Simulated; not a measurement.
H3FSi2, SMILES `F[Si][SiH3]` (charge 0, multiplicity 3).

Z-matrix (Å, degrees):
```
Si
H 1 1.4845
H 1 1.4875 2 110.49
H 1 1.4875 2 110.49 3 -120.86
Si 1 2.3355 2 102.59 4 -119.57
F 5 1.6129 1 116.84 2 -180.00
```
Charge 0, spin multiplicity 3.

Task: Give the natural occupations of the active orbitals, the CASSCF energy and the corrected energy for frozen-core SC-NEVPT2@CASSCF(6e,6o)/cc-pVTZ // PBE0-D3(BJ)/def2-TZVP run with an electronic-structure code.

Result: 
| Property | Result |
|---|---|
| natural occupations | 1.98, 1.98, 1.00, 1.00, 0.02, 0.02 |
| CASSCF energy | -679.1202 Ha |
| corrected energy | -679.5430 Ha |
